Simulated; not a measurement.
Calculated with an electronic-structure code (gas phase, PBE0-D4/def2-TZVP geometries, no zero-point term in ΔE). CCSD(T)/CBS adds triple-zeta CCSD(T) − MP2 to the extrapolated MP2 energy (def2 sets, frozen cores). This one scheme is used for every species. DFT in def2-TZVPP. Each species was taken in one conformer, which may not be the lowest. Close contacts that the SMILES don't draw, and that count in the energies: S···B 2.08 Å in `CB(C)SS`.

`CB(C)SS` + `O=CO` → `CB(C)OC=O` + `SS`  (ligand exchange at a B–S bond)

| species | r2SCAN-D4 energy (Eh) |
| --- | --- |
| `CB(C)SS` | -901.63974 |
| `O=CO` | -189.75270 |
| `CB(C)OC=O` | -293.85506 |
| `SS` | -797.55522 |

Work out ΔE.

ΔE = (-293.85506) + (-797.55522) − (-901.63974) − (-189.75270) = -0.01784 Eh = -46.8 kJ/mol. CCSD(T)/CBS gives -50.7 kJ/mol.

What do rigid-rotor, harmonic-oscillator terms from PBE0-D4/def2-TZVP frequencies (298.15 K, 1 bar) make of the CCSD(T)/CBS value? (Estimate.)

The program gave: ΔZPE = -9.3 kJ/mol, ΔH = -58.1 kJ/mol, ΔS = 18 J/(mol·K), ΔG = -63.4 kJ/mol.

Largest T1 diagnostic among the species: 0.016.

From BLYP to BHLYP (50 % exact exchange), in def2-TZVPP and without D4, ΔE moves by −13.5 kJ/mol. The D4 term adds +10.8 kJ/mol with B3LYP and +5.5 kJ/mol with PBE0; it sums over pairs of atoms, weighted by their polarisabilities, and B3LYP, whose exchange is more repulsive, gets the larger term. In def2-TZVPP, CCSD(T) changes the Hartree–Fock value by +58.4 kJ/mol (the triples alone add +11.0 kJ/mol) and MP2 changes it by +75.6 kJ/mol.

B3LYP here is the variant with VWN-RPA as its local correlation; programs differ in this.

Wall-clock times of runs on species here (4 to 13 atoms): PBE0-D4/def2-TZVPP single point (4 runs), 0.65 to 6 s each; r2SCAN-D4/def2-TZVPP single point (4 runs), 1.5 to 7 s each; PBE0-D4/def2-TZVP relaxation (4 runs), 4.2 to 57 s each; CCSD(T)/def2-TZVPP single point (4 runs), 2.1 s to 6 min each; PBE0-D4/def2-TZVP vibrational analysis (4 runs), 11 s to 4.8 min each. They ran on 2 to 4 threads of various AMD EPYC, Arm Neoverse and Intel Xeon processors. The hosts were shared, and the program was a development build.
